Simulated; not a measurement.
Results at the PBE0-D4/def2-TZVP geometry: HOMO energy (PBE/def2-TZVPP) -5.60 eV; LUMO energy (PBE/def2-TZVPP) -2.09 eV; size of the dipole moment (B3LYP/def2-TZVPP) 1.45 D.

Each molecule was computed in one conformer, which needn't be the lowest.

Which molecule gave them?
A. `C[Si](N)(F)P`
B. `FC1([SiH3])C[SiH2]1`
C. `[CH3][Zn][CH]1B[SiH2]1`
D. `C=C1SC1F`

C. The others give `C[Si](N)(F)P`: -6.20, -0.35, 2.12; `C=C1SC1F`: -5.79, -1.60, 1.44; `FC1([SiH3])C[SiH2]1`: -5.81, -0.99, 1.70.

B3LYP here is the variant with VWN-RPA as its local correlation; programs differ in this.

Wall-clock times of runs on species here: PBE0-D4/def2-TZVP vibrational analysis (3 runs), 2.4 to 3.2 min each. They ran on 2 to 4 threads of various Arm Neoverse and Intel Xeon processors. Shared hosts; development build.
